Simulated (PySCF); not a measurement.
**Substituent effects on chemical shifts**

Parent skeleton `[CH2:1]=[CH:2][C:3](=[CH2:4])[SiH2:5][PH2:6]`; one hydrogen on atom 5 is replaced by X. Hydrogens on one atom are averaged.

- PBE0/pcSseg-1 with gauge-including orbitals
- structure optimised with GFN2-xTB
- code: PySCF
- gas phase, equivalent nuclei averaged, a single conformation, relativity neglected

Chemical shifts δ = σref − σ; $^{13}$C, $^{29}$Si, $^{1}$H against TMS; $^{31}$P vs H3PO4, all at this level.

Parent (X = H): C1 124.6, C2 150.1, C3 149.6, C4 142.2, Si5 -56.5, P6 -313.9, H(C1) 5.55, H(C2) 6.88, H(C4) 6.09 ppm. Effects are Δδ = δ(X) − δ(H), positive for deshielding.

Known members:
| X | C1 | C2 | C3 | C4 | Si5 | P6 | H(C1) | H(C2) | H(C4) |
| --- | --- | --- | --- | --- | --- | --- | --- | --- | --- |
| NH2 | -1.8 | +0.1 | +4.3 | -2.3 | +38.3 | +28.3 | -0.05 | -0.10 | -0.14 |
| CH2OCH3 | +4.3 | -2.1 | +3.7 | -2.7 | +51.5 | +14.2 | +0.42 | -0.24 | -0.13 |
| cPr | +1.5 | -0.7 | +5.3 | -3.8 | +39.8 | +28.5 | -0.09 | -0.16 | +0.09 |

Four more derivatives gave (Δδ, ppm):
```json
{"compound": "1", "C1": "-0.2", "C2": "-0.7", "C3": "+2.8", "C4": "-2.1", "Si5": "+26.0", "P6": "+47.2", "H(C1)": "-0.13", "H(C2)": "-0.11", "H(C4)": "-0.03"}
{"compound": "2", "C1": "-0.1", "C2": "-0.7", "C3": "+0.3", "C4": "+1.5", "Si5": "+4.8", "P6": "+14.4", "H(C1)": "-0.28", "H(C2)": "-0.11", "H(C4)": "+0.01"}
{"compound": "3", "C1": "-0.3", "C2": "-0.3", "C3": "+6.1", "C4": "-2.6", "Si5": "+35.1", "P6": "+2.2", "H(C1)": "-0.02", "H(C2)": "-0.07", "H(C4)": "-0.08"}
{"compound": "4", "C1": "+0.3", "C2": "-1.9", "C3": "+1.6", "C4": "-0.8", "Si5": "+49.0", "P6": "+44.0", "H(C1)": "-0.22", "H(C2)": "-0.09", "H(C4)": "+0.14"}
```

Their substituents are COCH3, N=CH2, SSiH3, nPr. Which is which?

## Answers

1: X = N=CH2 (C=CC(=C)[Si@H](P)N=C); 2: X = COCH3 (C=CC(=C)[Si@H](P)C(C)=O); 3: X = nPr (C=CC(=C)[Si@H](P)CCC); 4: X = SSiH3 (C=CC(=C)[Si@@H](P)S[SiH3]).

Experimental scales use liquid or dissolved standards, which lie at an offset from isolated H3PO4.

Run times: 8 timed runs behind this (PBE0/pcSseg-1 NMR shielding; inputs of 15 to 24 atoms) needed 45 s to 1.9 min of wall time each (median 85 s), on one thread of Arm Neoverse N1. The hosts were shared, so the times are rough.
